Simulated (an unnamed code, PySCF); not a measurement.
System: HSe, net charge 1, triplet state. 
Structure (B3LYP-D3(BJ)/def2-TZVP (unnamed code) minimum search):
```
Se
H 1 1.4947
```
Charge +1, spin multiplicity 3.

Wanted: vertical ionisation energy (to the doublet state of charge +2; each state is the SCF solution reached for its spin), in eV. Correlated levels leave the core frozen; radicals and triplets are spin-unrestricted; no spin-orbit term is included. Frozen are the shells of the preceding noble gas and the d and f shells that filled before the atom's block. Non-relativistic. CBS(X,Y): correlation extrapolated as X^-3; Hartree-Fock from the larger set.

```
level                                 program  vertical ionisation energy (eV)
------------------------------------  -------  -------------------------------
SVWN5/def2-TZVPD                      unnamed                            20.72
r2SCAN/def2-TZVPD                     unnamed                            20.88
PBE0/def2-TZVPD                       unnamed                            20.68
CCSD/aug-cc-pVQZ                      unnamed                            20.53
CCSD(T)/def2-QZVPPD                   unnamed                            20.57
CCSD(T)/CBS(def2-TZVPPD,def2-QZVPPD)  unnamed                            20.60
CCSD(T)/CBS(aug-cc-pVTZ,aug-cc-pVQZ)  unnamed                            20.60
```

For comparison, minus the highest occupied orbital energy (PySCF): 18.01 eV at MN15/def2-TZVPD, 18.43 eV at M06-2X/def2-TZVPD, 16.12 eV at TPSS/def2-TZVPD.
